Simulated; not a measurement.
Hs12+, configuration [Xe] 4f14 5d9 5f14 6s2 6p3 (not the ground configuration).

Calculated with a radial shooting solver on a logarithmic mesh with Libxc functionals: scalar-relativistic Kohn-Sham, r2SCAN, spin-polarised, spherical densities, finite nucleus; open shells are filled with parallel spins first (spin-orbit coupling, left out, can overturn this in heavy ions); meta-GGA in the generalised Kohn-Sham scheme; Fermi nuclear charge, rms radius 5.97 fm (estimated from 0.836 A^(1/3) + 0.57 fm).

Energy parts (hartree):
part                        energy
total                  -42482.6857
kinetic                 54579.6535
electron-nucleus      -111028.7096
Hartree                 14594.6283
exchange-correlation     -628.2579

Orbitals (lengths in bohr, moments of r in powers of bohr; r(90%) holds 90 % of the orbital's charge):
[
 {"orbital": "1s up", "occ.": "1", "eigenvalue (hartree)": "-6413.167", "<r^4>": "7.846e-08", "<r^2>": "0.0001598", "r(90%)": "0.0199"},
 {"orbital": "1s down", "occ.": "1", "eigenvalue (hartree)": "-6413.151", "<r^4>": "7.846e-08", "<r^2>": "0.0001598", "r(90%)": "0.0199"},
 {"orbital": "2s up", "occ.": "1", "eigenvalue (hartree)": "-1290.060", "<r^4>": "9.790e-06", "<r^2>": "0.002333", "r(90%)": "0.0696"},
 {"orbital": "2s down", "occ.": "1", "eigenvalue (hartree)": "-1290.039", "<r^4>": "9.790e-06", "<r^2>": "0.002333", "r(90%)": "0.0696"},
 {"orbital": "2p up", "occ.": "3", "eigenvalue (hartree)": "-995.6063", "<r^4>": "0.00001108", "<r^2>": "0.002340", "r(90%)": "0.0717"},
 {"orbital": "2p down", "occ.": "3", "eigenvalue (hartree)": "-995.5810", "<r^4>": "0.00001108", "<r^2>": "0.002340", "r(90%)": "0.0717"},
 {"orbital": "3s up", "occ.": "1", "eigenvalue (hartree)": "-348.2011", "<r^4>": "0.0003461", "<r^2>": "0.01509", "r(90%)": "0.169"},
 {"orbital": "3s down", "occ.": "1", "eigenvalue (hartree)": "-348.1914", "<r^4>": "0.0003461", "<r^2>": "0.01509", "r(90%)": "0.169"},
 {"orbital": "3p up", "occ.": "3", "eigenvalue (hartree)": "-268.9919", "<r^4>": "0.0004872", "<r^2>": "0.01763", "r(90%)": "0.185"},
 {"orbital": "3p down", "occ.": "3", "eigenvalue (hartree)": "-268.9812", "<r^4>": "0.0004872", "<r^2>": "0.01763", "r(90%)": "0.185"},
 {"orbital": "3d up", "occ.": "5", "eigenvalue (hartree)": "-216.9436", "<r^4>": "0.0003897", "<r^2>": "0.01499", "r(90%)": "0.175"},
 {"orbital": "3d down", "occ.": "5", "eigenvalue (hartree)": "-216.9251", "<r^4>": "0.0003897", "<r^2>": "0.01499", "r(90%)": "0.175"},
 {"orbital": "4s up", "occ.": "1", "eigenvalue (hartree)": "-102.9045", "<r^4>": "0.006507", "<r^2>": "0.06761", "r(90%)": "0.350"},
 {"orbital": "4s down", "occ.": "1", "eigenvalue (hartree)": "-102.8790", "<r^4>": "0.006509", "<r^2>": "0.06762", "r(90%)": "0.350"},
 {"orbital": "4p up", "occ.": "3", "eigenvalue (hartree)": "-77.16932", "<r^4>": "0.01013", "<r^2>": "0.08370", "r(90%)": "0.391"},
 {"orbital": "4p down", "occ.": "3", "eigenvalue (hartree)": "-77.15013", "<r^4>": "0.01012", "<r^2>": "0.08369", "r(90%)": "0.391"},
 {"orbital": "4d up", "occ.": "5", "eigenvalue (hartree)": "-57.24592", "<r^4>": "0.01236", "<r^2>": "0.09034", "r(90%)": "0.413"},
 {"orbital": "4d down", "occ.": "5", "eigenvalue (hartree)": "-57.22229", "<r^4>": "0.01235", "<r^2>": "0.09031", "r(90%)": "0.413"},
 {"orbital": "4f up", "occ.": "7", "eigenvalue (hartree)": "-38.20924", "<r^4>": "0.01160", "<r^2>": "0.08276", "r(90%)": "0.408"},
 {"orbital": "4f down", "occ.": "7", "eigenvalue (hartree)": "-38.18385", "<r^4>": "0.01158", "<r^2>": "0.08271", "r(90%)": "0.407"},
 {"orbital": "5s up", "occ.": "1", "eigenvalue (hartree)": "-31.07478", "<r^4>": "0.09821", "<r^2>": "0.2662", "r(90%)": "0.686"},
 {"orbital": "5s down", "occ.": "1", "eigenvalue (hartree)": "-30.98911", "<r^4>": "0.09819", "<r^2>": "0.2662", "r(90%)": "0.686"},
 {"orbital": "5p up", "occ.": "3", "eigenvalue (hartree)": "-22.63896", "<r^4>": "0.1721", "<r^2>": "0.3499", "r(90%)": "0.790"},
 {"orbital": "5p down", "occ.": "3", "eigenvalue (hartree)": "-22.55475", "<r^4>": "0.1715", "<r^2>": "0.3497", "r(90%)": "0.790"},
 {"orbital": "5d up", "occ.": "5", "eigenvalue (hartree)": "-15.46280", "<r^4>": "0.2962", "<r^2>": "0.4504", "r(90%)": "0.909"},
 {"orbital": "5d down", "occ.": "4", "eigenvalue (hartree)": "-15.37758", "<r^4>": "0.2921", "<r^2>": "0.4483", "r(90%)": "0.906"},
 {"orbital": "6s up", "occ.": "1", "eigenvalue (hartree)": "-10.84629", "<r^4>": "1.547", "<r^2>": "1.065", "r(90%)": "1.37"},
 {"orbital": "6s down", "occ.": "1", "eigenvalue (hartree)": "-10.64834", "<r^4>": "1.510", "<r^2>": "1.051", "r(90%)": "1.36"},
 {"orbital": "5f up", "occ.": "7", "eigenvalue (hartree)": "-8.76528", "<r^4>": "0.6953", "<r^2>": "0.6595", "r(90%)": "1.13"},
 {"orbital": "5f down", "occ.": "7", "eigenvalue (hartree)": "-8.66277", "<r^4>": "0.6745", "<r^2>": "0.6505", "r(90%)": "1.12"},
 {"orbital": "6p up", "occ.": "3", "eigenvalue (hartree)": "-8.37337", "<r^4>": "2.936", "<r^2>": "1.469", "r(90%)": "1.60"},
 {"orbital": "6p down", "occ.": "0", "eigenvalue (hartree)": "-8.14633", "<r^4>": "2.979", "<r^2>": "1.475", "r(90%)": "1.61"}
]

The highest occupied level is 6p up at -227.85 eV. Spin moment in Bohr magnetons: 4. The density falls to 0.001 e/bohr^3 at r = 2.30 bohr. The spin density at the nucleus is -291.6 e/bohr^3 (1s -43.5, 2s -10.6, 3s 51.3, 4s 72.3, 5s -45.3, 6s -315.8). Summed over all electrons, <r^2> = 25.37 bohr^2, which gives a Langevin (diamagnetic) susceptibility term of -20.1 x 10^-6 cm^3/mol. The electron density at the nucleus is 2.82e+07 e/bohr^3 (large components only).

Time and hardware: the calculation behind this needed 0.41 s of wall time on one thread (processor not recorded).
